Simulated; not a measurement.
## A relaxation, step by step

CH7FOSi, singlet, PBE0-D4/def2-TZVP. Settings:

```yaml
hamiltonian: {xc: pbe0, dispersion: d4}
relax: {f_tol: 0.005, max_steps: 200}
```

Start, a step off a saddle point along its unstable mode:

Si1  (0.708, 0.138, 0.984)
H2  (1.875, -0.915, 0.833)
O3  (-0.847, -0.066, 0.504)
C4  (-1.527, 0.135, -0.716)
H5  (1.304, 1.455, 0.615)
H6  (0.633, -0.058, 2.405)
H7  (1.720, -0.757, -0.426)
F8  (1.302, -0.491, -1.078)
H9  (-1.145, -0.523, -1.500)
H10  (-2.586, -0.084, -0.559)
H11  (-1.438, 1.167, -1.062)
(Å)

```csv
step,energy less the last (meV),largest force component (eV/Å)
1,1468.5,9.951
4,159.8,1.462
7,15.6,0.167
10,2.8,0.107
13,0.6,0.056
16,0.4,0.039
19,0.3,0.016
22,0.2,0.018
25,0.2,0.020
28,0.1,0.004
31 (rejected trial),0.1,0.058
34,0.1,0.017
37,0.0,0.012
40,0.0,0.016
43,0.0,0.003
46,0.0,0.004
```

Step 10, positions (Å) and forces (eV/Å):

| atom | x | y | z | Fx | Fy | Fz |
| --- | --- | --- | --- | --- | --- | --- |
| Si1 | 0.527 | 0.246 | 1.266 | 0.107 | 0.031 | -0.017 |
| H2 | 1.516 | -0.728 | 0.690 | -0.002 | -0.036 | 0.004 |
| O3 | -0.982 | -0.063 | 0.735 | -0.077 | 0.001 | -0.005 |
| C4 | -1.422 | 0.127 | -0.596 | 0.041 | -0.020 | 0.019 |
| H5 | 0.998 | 1.601 | 0.868 | -0.036 | -0.015 | 0.027 |
| H6 | 0.535 | 0.067 | 2.735 | -0.024 | 0.012 | -0.021 |
| H7 | 1.757 | -0.934 | -0.968 | 0.005 | 0.039 | -0.039 |
| F8 | 1.722 | -0.844 | -1.893 | -0.013 | -0.026 | 0.040 |
| H9 | -0.919 | -0.565 | -1.280 | -0.034 | 0.033 | -0.001 |
| H10 | -2.497 | -0.060 | -0.625 | 0.028 | -0.009 | 0.002 |
| H11 | -1.235 | 1.152 | -0.932 | 0.005 | -0.010 | -0.009 |

Step 25, positions (Å) and forces (eV/Å):

| atom | x | y | z | Fx | Fy | Fz |
| --- | --- | --- | --- | --- | --- | --- |
| Si1 | 0.537 | 0.261 | 1.271 | -0.007 | -0.001 | 0.000 |
| H2 | 1.593 | -0.630 | 0.675 | -0.001 | 0.001 | 0.001 |
| O3 | -0.947 | -0.115 | 0.710 | 0.012 | 0.004 | -0.002 |
| C4 | -1.395 | 0.137 | -0.608 | -0.001 | 0.000 | 0.000 |
| H5 | 0.918 | 1.659 | 0.936 | 0.000 | -0.002 | 0.000 |
| H6 | 0.534 | 0.026 | 2.730 | -0.001 | -0.001 | -0.001 |
| H7 | 1.726 | -0.941 | -0.965 | -0.002 | -0.001 | -0.020 |
| F8 | 1.611 | -1.004 | -1.885 | 0.003 | 0.000 | 0.019 |
| H9 | -0.875 | -0.497 | -1.332 | -0.001 | 0.001 | 0.002 |
| H10 | -2.462 | -0.081 | -0.647 | 0.001 | 0.000 | 0.000 |
| H11 | -1.240 | 1.186 | -0.886 | -0.001 | -0.002 | 0.001 |

Step 43, positions (Å) and forces (eV/Å):

```csv
atom,x,y,z,Fx,Fy,Fz
Si1,0.544,0.284,1.272,-0.003,-0.001,0.000
H2,1.666,-0.488,0.633,0.000,0.001,0.000
O3,-0.907,-0.160,0.677,0.003,0.003,-0.001
C4,-1.378,0.154,-0.620,0.000,-0.001,0.001
H5,0.826,1.722,1.024,0.000,0.000,0.000
H6,0.551,-0.039,2.714,0.000,0.000,0.000
H7,1.694,-1.005,-0.958,-0.001,-0.002,-0.003
F8,1.550,-1.170,-1.861,0.001,0.001,0.002
H9,-0.843,-0.420,-1.383,0.000,0.000,0.000
H10,-2.437,-0.100,-0.662,0.000,0.000,0.000
H11,-1.265,1.222,-0.836,0.000,0.000,0.000
```

Last step (46):

```xyz
11
angstrom
Si 0.5446 0.2864 1.2717
H 1.6715 -0.4722 0.6276
O -0.9036 -0.1635 0.6737
C -1.3756 0.1555 -0.6215
H 0.8158 1.7288 1.0341
H 0.5540 -0.0462 2.7120
H 1.6892 -1.0136 -0.9567
F 1.5447 -1.1873 -1.8575
H -0.8390 -0.4111 -1.3874
H -2.4343 -0.1022 -0.6647
H -1.2675 1.2254 -0.8313
```

Hardware: 4 CPU threads of an Arm Neoverse V1, shared host. Wall time about 89 s.
